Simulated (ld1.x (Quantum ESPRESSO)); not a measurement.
Pa, TM: configuration errors across variants

Pa (Z = 91), norm-conserving Troullier–Martins (Kleinman–Bylander form), made with ld1.x (Quantum ESPRESSO) 7.5 (PBEsol, scalar-relativistic). Core [Xe] 4f14 5d10, reference 5f2 6s2 6p6 6d1 7s0 7p0 (charge +2). Waves: 6p (bound): rc 2.30 bohr; 6d (bound): rc 3.60 bohr; 5f (bound): rc 1.10 bohr; 6s (bound): rc 2.05 bohr. Local part: the s channel. Core correction: Bessel-smoothed model core, default radius (core density twice the valence density).

All-electron excitation energies from the reference (eV): (1) 5f2 6s2 6p6 6d0 7s0 7p0 17.853; (2) 5f1 6s2 6p6 6d1 7s2 7p0 -11.090; (3) 5f1 6s2 6p6 6d2 7s2 7p0 -17.415.

Tests that are not counted but printed errors over 1 eV. “base”: 5f2 6s2 6p6 6d1.5 7s1.5 7p0 (pseudo-atom not self-consistent, printed error -1130 eV); 5f2 6s2 6p6 6d1 7s2 7p0 (pseudo-atom not self-consistent, printed error -1127 eV); 2 more. “wave 5f (bound): rc 1.10 bohr becomes 5f (bound): rc 0.90 bohr”: 5f2 6s2 6p6 6d1.5 7s1.5 7p0 (pseudo-atom not self-consistent, printed error -1130 eV); 5f2 6s2 6p6 6d1 7s1 7p1 (pseudo-atom not self-consistent, printed error -1123 eV); 2 more. “wave 5f (bound): rc 1.10 bohr becomes 5f (bound): rc 1.02 bohr”: 5f2 6s2 6p6 6d1 7s2 7p0 (pseudo-atom not self-consistent, printed error -1171 eV); 5f2 6s2 6p6 6d1.5 7s1.5 7p0 (pseudo-atom not self-consistent, printed error -1126 eV); 2 more. “wave 5f (bound): rc 1.10 bohr becomes 5f (bound): rc 1.16 bohr”: 5f2 6s2 6p6 6d1.5 7s1.5 7p0 (pseudo-atom not self-consistent, printed error -1130 eV); 5f2 6s2 6p6 6d1 7s1 7p1 (pseudo-atom not self-consistent, printed error -1127 eV); 2 more. “wave 5f (bound): rc 1.10 bohr becomes 5f (bound): rc 1.22 bohr”: 5f2 6s2 6p6 6d1.5 7s1.5 7p0 (solver errors, printed error -1170 eV); 5f2 6s2 6p6 6d1 7s2 7p0 (solver errors, printed error -1158 eV); 2 more.

1 further variants failed, have other tests or too few solved ones, and are left out.

Errors AE − PS in meV (a dash: test not solved or not reliable):

```tsv
change	(1)	(2)	(3)	bound ghosts
base	-13	+1562	+1135	none
wave 5f (bound): rc 1.10 bohr becomes 5f (bound): rc 0.90 bohr	-13	+1568	+1140	none
wave 5f (bound): rc 1.10 bohr becomes 5f (bound): rc 1.02 bohr	-13	+1564	+1137	none
wave 5f (bound): rc 1.10 bohr becomes 5f (bound): rc 1.16 bohr	-13	+1561	+1135	none
wave 5f (bound): rc 1.10 bohr becomes 5f (bound): rc 1.22 bohr	-13	+1561	+1134	none
wave 5f (bound): rc 1.10 bohr becomes 5f (bound): rc 1.52 bohr	-13	+1562	+1137	none
wave 5f (bound): rc 1.10 bohr becomes 5f (bound): rc 1.64 bohr	-13	+1564	+1141	none
```

Problem. Give the same row for: wave 5f (bound): rc 1.10 bohr becomes 5f (bound): rc 1.38 bohr.

Solution. -13, +1560, +1135; bound ghosts: none. Not counted: 5f2 6s2 6p6 6d1 7s2 7p0 (solver errors, printed error -1134 eV); 5f2 6s2 6p6 6d1 7s1 7p1 (pseudo-atom not self-consistent, printed error -1126 eV); 2 more.

Timing: 8 timed runs behind this needed 6.1 to 18 s of wall time each (median 9.6 s), on one thread (processor not recorded).
